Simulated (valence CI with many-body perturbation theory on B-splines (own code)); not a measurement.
# Basis-set convergence for Cn XLVIII

Computed by configuration interaction combined with many-body perturbation theory (CI+MBPT): five valence electrons over a frozen Dirac-Fock core [Kr] 4d10 4f14, radial functions for each j: 9 s, 9 p, 8 d, 6 f, 3 g, 1 h, with the one-electron correlation potential Σ1 (screened to all orders), the two-electron term Σ2, the three-electron term Σ3, Breit, model QED; selected single and double excitations, second order for the rest (own B-spline code, finite nucleus).

No measured spectrum was set against this ion. As an estimate, large intervals hold to a few tenths of a per cent, small ones and those within an open d or f shell to about a per cent. The list stops below the first excitations out of the core. The start configuration was taken from a lighter ion of the sequence.

The reference run has the lowest level (5s^2 5p1/2^2 5p3/2) J=3/2 and an ionisation energy of 1982.10 eV. Its largest variational space holds 20000 state functions.

Levels are named by their leading jj configuration (3d3/2^4 stands for four electrons in 3d with j = 3/2), which in mixed levels can hold well under half, so a name can repeat and another be missing.

Changed runs:
A. basis 6 s, 6 p, 5 d, 3 f, 1 g
B. basis 5 s, 5 p, 4 d, 2 f

Excitation energies of the reference run in cm⁻¹, and shifts in cm⁻¹:

| Level | Reference | A | B |
| --- | --- | --- | --- |
| (5s^2 5p1/2^2 5d3/2) J=3/2 | 1369810 | +88 | +554 |
| (5s^2 5p1/2^2 5d5/2) J=5/2 | 1781290 | +120 | +774 |
| (5s^2 5p1/2 5p3/2^2) J=3/2 | 2120650 | -263 | -609 |
| (5s^2 5p1/2 5p3/2^2) J=5/2 | 2155530 | -138 | -146 |
| (5s^2 5p1/2 5p3/2^2) J=1/2 | 2205290 | -53 | +160 |
| Ionisation energy (eV) | 1982.10 | -0.07 | -0.18 |

Run times: 3 timed runs behind this took 95 s to 2.4 min of wall time each, on one thread of Arm Neoverse N1. The hosts were shared, so the times are rough.
